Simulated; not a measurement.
Isomers of C5H8. Gas-phase values, no solvent. One relaxed conformer stands for each flexible species; it need not be the lowest. Strings in code marks are SMILES.

Quantity: electronic energy of isomers of C5H8 relative to `C=C/C=C/C` (C–C–C–C torsion 180°), in eV.

Case: `CCC1C=C1` (C–C–C–C torsion 147°). Geometry of `C1C(CC)C=1` (neutral, multiplicity 1, Å):

```xyz
13

C     -1.7113    -0.1285    -0.5294
C     -0.4685    -0.6866     0.1629
C      0.5625     0.3861     0.4559
C      2.0394     0.1100     0.4377
C      1.5944     0.7941    -0.5607
H     -2.1820     0.6480     0.0785
H     -1.4527     0.3181    -1.4923
H     -2.4553    -0.9071    -0.7086
H     -0.7605    -1.1724     1.1005
H     -0.0095    -1.4595    -0.4604
H      0.1947     1.1541     1.1409
H      2.8654    -0.3606     0.9411
H      1.7833     1.3045    -1.4884
```

Problem. Give the electronic energy of isomers of C5H8 relative to `C=C/C=C/C` (C–C–C–C torsion 180°) at the level BLYP/cc-pVTZ // B3LYP-D3(BJ)/def2-TZVP.

Solution. 1.83 eV.
